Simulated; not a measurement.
Results of a calculation; reference values are marked as such.
Fr59+, 28 electrons, occupied as [Ar] 3d10.

Level of theory: Dirac Kohn-Sham, BLYP, spin-unpolarised, spherical densities, finite nucleus; Fermi nuclear charge, rms radius 5.6951 fm (a radial shooting solver on a logarithmic mesh with Libxc functionals).

Energy parts (hartree):
total: -21390.9777
kinetic: 25882.6920
electron-nucleus: -50380.5790
Hartree: 3404.6856
exchange-correlation: -297.7763

Orbitals (lengths in bohr, moments of r in powers of bohr; <r^-3> diverges for s and p1/2; r(max) is where P^2 peaks; r(90%) holds 90 % of the orbital's charge):
| orbital | occ. | eigenvalue (hartree) | r(max) | <r^-3> | r(90%) |
|---|---|---|---|---|---|
| 1s1/2 | 2 | -3848.649 | 0.008953 | - | 0.0273 |
| 2s1/2 | 2 | -808.7692 | 0.05270 | - | 0.0966 |
| 2p1/2 | 2 | -784.5515 | 0.03808 | - | 0.0840 |
| 2p3/2 | 4 | -676.9558 | 0.04635 | 29080 | 0.0965 |
| 3s1/2 | 2 | -289.7563 | 0.1469 | - | 0.230 |
| 3p1/2 | 2 | -279.0404 | 0.1362 | - | 0.221 |
| 3p3/2 | 4 | -253.3921 | 0.1521 | 7449 | 0.243 |
| 3d3/2 | 4 | -236.5553 | 0.1170 | 1323 | 0.217 |
| 3d5/2 | 6 | -231.0974 | 0.1213 | 1052 | 0.223 |
| 4s1/2 | 0 | -145.6414 | 0.3067 | - | 0.438 |
| 4p1/2 | 0 | -140.9701 | 0.3003 | - | 0.434 |
| 4p3/2 | 0 | -131.9753 | 0.3247 | 2697 | 0.466 |

The highest occupied level is 3d5/2 at -6288.5 eV. Summed over all electrons, <r^2> = 0.5017 bohr^2, which gives a Langevin (diamagnetic) susceptibility term of -0.397 x 10^-6 cm^3/mol. The electron density at the nucleus is 4.052e+06 e/bohr^3. The density falls to 0.001 e/bohr^3 at r = 0.55 bohr. For comparison, the ionisation energy in NIST's Atomic Spectra Database is 6365 eV (theoretical). In exact Kohn-Sham theory the highest level is minus the ionisation energy, but local and semilocal functionals leave it too shallow, through self-interaction and a potential that decays too fast; potentials with the right tail come closer.

The calculation behind this took 0.11 s of wall time on one thread (processor not recorded).
